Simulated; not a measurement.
U11+, 81 electrons, occupied as [Hg] 6p1.

All-electron calculation, scalar-relativistic Kohn-Sham, LDA (Slater exchange, VWN5 correlation), spin-polarised, spherical densities, finite nucleus; open shells are filled with parallel spins first (spin-orbit coupling, left out, can overturn this in heavy ions); Fermi nuclear charge, rms radius 5.8571 fm. Program: a radial shooting solver on a logarithmic mesh with Libxc functionals.

Energy parts (eV):
| part | energy |
|---|---|
| total | -759703.87 |
| kinetic | 892032.82 |
| electron-nucleus | -1908808.00 |
| Hartree | 269366.26 |
| exchange-correlation | -12294.96 |

Orbitals (lengths in bohr, moments of r in powers of bohr; r(max) is where P^2 peaks; r(90%) holds 90 % of the orbital's charge):
| orbital | occ. | eigenvalue (eV) | r(90%) | <r> | <1/r> | r(max) |
|---|---|---|---|---|---|---|
| 1s up | 1 | -116000.6 | 0.0253 | 0.01367 | 122.4 | 0.008138 |
| 1s down | 1 | -116000.5 | 0.0253 | 0.01367 | 122.4 | 0.008138 |
| 2s up | 1 | -21828.73 | 0.0896 | 0.05737 | 28.87 | 0.04835 |
| 2s down | 1 | -21828.69 | 0.0896 | 0.05737 | 28.87 | 0.04835 |
| 2p up | 3 | -18185.69 | 0.0874 | 0.05341 | 24.15 | 0.04128 |
| 2p down | 3 | -18185.63 | 0.0874 | 0.05341 | 24.15 | 0.04128 |
| 3s up | 1 | -5635.884 | 0.217 | 0.1480 | 10.65 | 0.1368 |
| 3s down | 1 | -5635.838 | 0.217 | 0.1480 | 10.65 | 0.1368 |
| 3p up | 3 | -4623.937 | 0.228 | 0.1521 | 9.316 | 0.1395 |
| 3p down | 3 | -4623.887 | 0.228 | 0.1521 | 9.316 | 0.1395 |
| 3d up | 5 | -3740.983 | 0.214 | 0.1384 | 8.646 | 0.1140 |
| 3d down | 5 | -3740.936 | 0.214 | 0.1384 | 8.646 | 0.1140 |
| 4s up | 1 | -1557.723 | 0.458 | 0.3204 | 4.651 | 0.3046 |
| 4s down | 1 | -1557.654 | 0.458 | 0.3204 | 4.651 | 0.3046 |
| 4p up | 3 | -1226.661 | 0.498 | 0.3450 | 4.094 | 0.3254 |
| 4p down | 3 | -1226.587 | 0.498 | 0.3450 | 4.094 | 0.3254 |
| 4d up | 5 | -892.2683 | 0.529 | 0.3579 | 3.700 | 0.3284 |
| 4d down | 5 | -892.1890 | 0.529 | 0.3578 | 3.700 | 0.3284 |
| 4f up | 7 | -537.7952 | 0.548 | 0.3538 | 3.359 | 0.2848 |
| 4f down | 7 | -537.7143 | 0.548 | 0.3538 | 3.359 | 0.2848 |
| 5s up | 1 | -471.3126 | 0.935 | 0.6632 | 2.112 | 0.6314 |
| 5s down | 1 | -471.1417 | 0.934 | 0.6631 | 2.113 | 0.6314 |
| 5p up | 3 | -367.3425 | 1.05 | 0.7427 | 1.832 | 0.7002 |
| 5p down | 3 | -367.1433 | 1.05 | 0.7424 | 1.833 | 0.7002 |
| 5d up | 5 | -256.6868 | 1.24 | 0.8562 | 1.545 | 0.7874 |
| 5d down | 5 | -256.3739 | 1.23 | 0.8549 | 1.547 | 0.7871 |
| 6s up | 1 | -190.9613 | 1.83 | 1.319 | 1.014 | 1.274 |
| 6s down | 1 | -189.8349 | 1.83 | 1.316 | 1.018 | 1.271 |
| 6p up | 1 | -158.0865 | 2.07 | 1.492 | 0.8860 | 1.446 |
| 6p down | 0 | -156.7853 | 2.07 | 1.490 | 0.8876 | 1.443 |
| 5f up | 0 | -151.5789 | 1.64 | 1.101 | 1.160 | 0.9655 |
| 5f down | 0 | -150.8962 | 1.63 | 1.096 | 1.166 | 0.9621 |
| 7s up | 0 | -103.6380 | 3.10 | 2.261 | 0.5942 | 2.298 |
| 7s down | 0 | -102.8692 | 3.12 | 2.273 | 0.5897 | 2.305 |

The highest occupied level is 6p up at -158.09 eV. For comparison, the ionisation energy in NIST's Atomic Spectra Database is 173 eV (theoretical). In exact Kohn-Sham theory the highest level is minus the ionisation energy; the functional's error, spin-orbit coupling or QED terms that a run lacks, the filling of open shells and the uncertainty of a tabulated value can all part the two. Spin moment in Bohr magnetons: 1. Summed over all electrons, <r^2> = 24.29 bohr^2, which gives a Langevin (diamagnetic) susceptibility term of -19.2 x 10^-6 cm^3/mol. The density falls to 0.001 e/bohr^3 at r = 2.60 bohr.

The run behind this took 0.33 s on one thread (processor not recorded).
